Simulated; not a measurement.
What each rung costs, and what it gives

Saddle point of CH6GeOS, closed shell (CH₆GeOS ([CH3][O][GeH2][SH]) → GeH₄S ([SH2][GeH2]) + CH₂O ([CH2][O]); bonds formed: S2–H5; bonds broken: Ge1–O3, C4–H5), PBE0-D4/def2-TZVP structure:

```xyz
10
angstrom
Ge -1.2332 -1.1701 0.1290
S 1.0536 -1.0658 0.4655
O -0.9111 0.9829 -1.0038
C 0.2510 1.4287 -0.8936
H 1.0580 0.2533 -0.2484
H -1.6712 -0.8182 1.5890
H -1.1951 -2.7469 0.1701
H 1.2054 -0.3927 1.6188
H 0.5107 2.1099 -0.0655
H 0.9319 1.4191 -1.7610
```

Barriers are electronic and count from the start structure reached by relaxing down the imaginary mode.

Computed with an electronic-structure code (basis: as named in each row); correlated methods freeze the cores. Filled d shells of the heavier atoms are correlated. The def2 sets are not built for correlating such inner shells, so the correlated values are less sure here. B3LYP uses VWN-RPA correlation. Extrapolation: Hartree–Fock as exp(−7.88 √X), correlation as X^−2.97.

Times are rough, for one single point on 8 threads of a shared host (Intel Xeon Platinum 8375C).

The estimate by CCSD(T) at an estimated basis limit (MP2 extrapolated from triple and quadruple zeta, plus CCSD(T) − MP2 in triple zeta) is 3.894 eV.

| method | basis | time (s) | barrier (eV) | method less estimate |
| --- | --- | --- | --- | --- |
| HF | STO-3G | under 1 | 6.397 | 2.503 |
| PBE-D4 | STO-3G | under 1 | 3.827 | -0.067 |
| SPW92 | def2-SVP | under 1 | 3.006 | -0.888 |
| PBE-D4 | def2-SVP | under 1 | 2.999 | -0.896 |
| B3LYP-D4 | 6-31G | under 1 | 3.835 | -0.059 |
| PBE0-D4 | def2-SVP | under 1 | 3.616 | -0.278 |
| SPW92 | def2-TZVPP | under 1 | 2.992 | -0.902 |
| PBE-D4 | def2-TZVPP | 1 | 3.007 | -0.887 |
| BLYP-D4 | def2-TZVPP | 1 | 2.963 | -0.932 |
| B3LYP-D4 | def2-TZVPP | 1 | 3.478 | -0.416 |
| BHLYP-D4 | def2-TZVPP | 1 | 4.204 | 0.310 |
| PBE0-D4 | def2-TZVPP | 2 | 3.621 | -0.273 |
| CAM-B3LYP-D4 | def2-TZVPP | 2 | 3.936 | 0.042 |
| r2SCAN-D4 | def2-TZVPP | 2 | 3.449 | -0.445 |
| r2SCAN0-D4 | def2-TZVPP | 2 | 3.881 | -0.013 |
| wB97M-V | def2-SVP | 2 | 3.966 | 0.072 |
| PBE-QIDH | def2-TZVPP | 3 | 4.088 | 0.194 |
| RPA on PBE | def2-TZVPP | 3 | 3.836 | -0.059 |
| B2PLYP | def2-TZVPP | 3 | 3.735 | -0.159 |
| wB97X-V | def2-TZVPP | 3 | 4.193 | 0.299 |
| B97M-V | def2-TZVPP | 3 | 3.659 | -0.235 |
| CCSD(T) | def2-SVP | 4 | 3.993 | 0.099 |
| wB97M-V | def2-TZVPP | 4 | 3.975 | 0.081 |
| MP2 | def2-QZVPP | 12 | 3.870 | -0.024 |
| CCSD(T) | def2-TZVPP | 42 | 4.021 | 0.127 |

All methods are single points on the PBE0-D4 structures.

The T1 diagnostic stays at or below 0.018. The restricted Hartree–Fock reference is unstable towards an unrestricted one at one or more of these structures.

Labels in which every atom is bracketed show which atoms are joined, not bond orders.
